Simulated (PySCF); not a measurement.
Someone meant to run TPSS/def2-SV(P) in PySCF on CHF$_{2}$ (SMILES F[CH]F), doublet, geometry from GFN2-xTB.

PySCF was given this input:
```python
from pyscf import gto, scf, dft

mol = gto.Mole()
mol.atom = '''
F 
C  1 1.325771
F  2 1.325771 1 111.501700
H  2 1.080469 3 115.909283 1 -135.518576
'''
mol.basis = 'def2-sv(p)'
mol.charge = 0
mol.spin = 1
mol.verbose = 3
mol.build()

mf = dft.UKS(mol)
mf.xc = 'tppss'
mf.kernel()
```

It wrote (shortened):

```
Traceback (most recent call last):
  File "input.py", line 18, in <module>
  File "<string>", line 2, in kernel
  File "site-packages/pyscf/scf/hf.py", line 2089, in scf
  File "site-packages/pyscf/dft/uks.py", line 184, in dump_flags
  File "site-packages/pyscf/dft/rks.py", line 371, in dump_flags
  File "site-packages/pyscf/dft/rks.py", line 403, in do_nlc
  File "site-packages/pyscf/dft/libxc.py", line 364, in is_nlc
  File "site-packages/pyscf/dft/libxc.py", line 1435, in _get_xc
  File "site-packages/pyscf/dft/libxc.py", line 1426, in _get_system_xc
  File "site-packages/pyscf/dft/libxc.py", line 1279, in __init__
  File "site-packages/pyscf/dft/libxc.py", line 686, in parse_xc
  File "site-packages/pyscf/dft/libxc.py", line 637, in parse_token
KeyError: "LibXCFunctional: name 'TPPSS' not found."
```

### Question
What went wrong, and how is it mended?

### Answer
The functional is misspelt as tppss. The run stops with an error: `KeyError: "LibXCFunctional: name 'TPPSS' not found."`. Mend: type tpss.
```diff
 mf = dft.UKS(mol)
-mf.xc = 'tppss'
+mf.xc = 'tpss'
 mf.kernel()
```
The mended run converges to -238.15061 Eh.
